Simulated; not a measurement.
The numbers below are computed, except where a source is named.
All-electron atom: the lead ion Pb3+ in [Xe] 4f14 5d10 6s1.

Code: a radial shooting solver on a logarithmic mesh with Libxc functionals. Model: scalar-relativistic Kohn-Sham, Wu-Cohen GGA, spin-polarised, spherical densities, point nucleus; open shells are filled with parallel spins first (spin-orbit coupling, left out, can overturn this in heavy ions).

Energy parts (eV):
total: -568136.98
kinetic: 642369.48
electron-nucleus: -1416520.44
Hartree: 216470.66
exchange-correlation: -10456.69

Orbitals (lengths in bohr, moments of r in powers of bohr; r(max) is where P^2 peaks):
| orbital | occ. | eigenvalue (eV) | r(max) | <1/r> | <r^2> | <r> |
|---|---|---|---|---|---|---|
| 1s up | 1 | -88160.49 | 0.009839 | 101.4 | 0.0003571 | 0.01605 |
| 1s down | 1 | -88160.45 | 0.009839 | 101.4 | 0.0003571 | 0.01605 |
| 2s up | 1 | -15791.77 | 0.05714 | 23.81 | 0.005418 | 0.06759 |
| 2s down | 1 | -15791.76 | 0.05714 | 23.81 | 0.005418 | 0.06759 |
| 2p up | 3 | -13548.70 | 0.04761 | 20.91 | 0.004618 | 0.06143 |
| 2p down | 3 | -13548.68 | 0.04761 | 20.91 | 0.004618 | 0.06143 |
| 3s up | 1 | -3812.611 | 0.1611 | 8.823 | 0.03485 | 0.1745 |
| 3s down | 1 | -3812.593 | 0.1611 | 8.823 | 0.03485 | 0.1745 |
| 3p up | 3 | -3169.597 | 0.1613 | 7.979 | 0.03612 | 0.1765 |
| 3p down | 3 | -3169.580 | 0.1613 | 7.979 | 0.03612 | 0.1765 |
| 3d up | 5 | -2514.001 | 0.1314 | 7.488 | 0.02993 | 0.1599 |
| 3d down | 5 | -2513.986 | 0.1314 | 7.488 | 0.02993 | 0.1599 |
| 4s up | 1 | -885.2989 | 0.3622 | 3.800 | 0.1666 | 0.3842 |
| 4s down | 1 | -885.2706 | 0.3622 | 3.800 | 0.1666 | 0.3842 |
| 4p up | 3 | -674.6017 | 0.3824 | 3.414 | 0.1910 | 0.4100 |
| 4p down | 3 | -674.5697 | 0.3824 | 3.414 | 0.1910 | 0.4100 |
| 4d up | 5 | -430.8541 | 0.3883 | 3.069 | 0.2144 | 0.4310 |
| 4d down | 5 | -430.8174 | 0.3883 | 3.069 | 0.2144 | 0.4310 |
| 4f up | 7 | -161.7424 | 0.3497 | 2.675 | 0.2467 | 0.4538 |
| 4f down | 7 | -161.7021 | 0.3497 | 2.676 | 0.2466 | 0.4538 |
| 5s up | 1 | -172.9408 | 0.7883 | 1.599 | 0.8154 | 0.8531 |
| 5s down | 1 | -172.8723 | 0.7884 | 1.599 | 0.8147 | 0.8528 |
| 5p up | 3 | -114.5629 | 0.8815 | 1.366 | 1.075 | 0.9764 |
| 5p down | 3 | -114.4496 | 0.8814 | 1.368 | 1.072 | 0.9750 |
| 5d up | 5 | -49.6454 | 1.071 | 1.020 | 1.893 | 1.281 |
| 5d down | 5 | -49.2574 | 1.068 | 1.028 | 1.863 | 1.271 |
| 6s up | 1 | -38.0852 | 1.880 | 0.6131 | 4.851 | 2.085 |
| 6s down | 0 | -36.9455 | 1.867 | 0.6150 | 4.852 | 2.083 |

The highest occupied level is 6s up at -38.085 eV. Spin moment in Bohr magnetons: 1. Summed over all electrons, <r^2> = 39.40 bohr^2, which gives a Langevin (diamagnetic) susceptibility term of -31.2 x 10^-6 cm^3/mol.

Timing: the calculation behind this took 0.41 s of wall time on one thread (processor not recorded).
